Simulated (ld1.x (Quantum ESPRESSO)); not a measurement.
Ag: PAW pseudisation with PBEsol, non-relativistic reference atom.

```json
{
 "Element": "silver",
 "Generator": "ld1.x (Quantum ESPRESSO) 7.5",
 "Type": "PAW",
 "Functional": "PBEsol",
 "Relativity": "non-relativistic",
 "Frozen core": "[Ar] 3d10",
 "Valence charge": "19",
 "Reference configuration": "4s2 4p6 4d10 5s0.5 5p0.5",
 "Partial waves": "4s (bound): rcut 1.50, rcutus 1.90 bohr; 5s (bound): rcut 1.50, rcutus 1.90 bohr; 4p (bound): rcut 1.35, rcutus 1.50 bohr; 5p (bound): rcut 1.35, rcutus 1.50 bohr; 4d (bound): rcut 0.95, rcutus 1.20 bohr; 4d channel at 0.2 Ry: rcut 0.95, rcutus 1.20 bohr",
 "Local potential": "all-electron potential smoothed inside 1.40 bohr (lloc = -2)",
 "Core correction": "a·sin(br)/r model core inside 1.10 bohr",
 "Augmentation charge": "BESSEL, radius 0.75 bohr"
}
```

All-electron outer shells of the reference configuration (PBEsol, non-relativistic, ld1.x):

```tsv
shell	level (eV)	outermost node (bohr)	outermost maximum (bohr)
3d	-364.36	–	0.27
4s	-88.65	0.45	0.85
4p	-57.65	0.45	0.88
4d	-8.92	0.43	1.03
5s	-4.66	1.15	2.59
5p	-1.22	1.27	3.76
```

Task: Estimate the cutoffs (Ry, on a coarse ladder) from which the occupation-weighted sum of valence levels, in a spherical-Bessel basis at the reference potential, stays within 10 and 1 mRy of its value at 400 Ry.

Result: 80 Ry and 140 Ry.

Task: What does a ghost test show?

Result: No extra level below or beside the all-electron valence levels (s, p, d, f tested).

Task: Is the overlap operator S = 1 + Σ q|β⟩⟨β| positive definite (Bessel basis up to 400 Ry)?

Result: Yes: its lowest eigenvalue is 0.08 (s channel).

Task: Which valence shell sets the plane-wave cutoff?

Result: 4d: its level needs 80 Ry to come within 1 mRy, against 45 Ry for 5p.

Test run stopped at test 1 of 7 (negative rho).

The run behind this took 3.3 s (wall time) on one thread (processor not recorded).
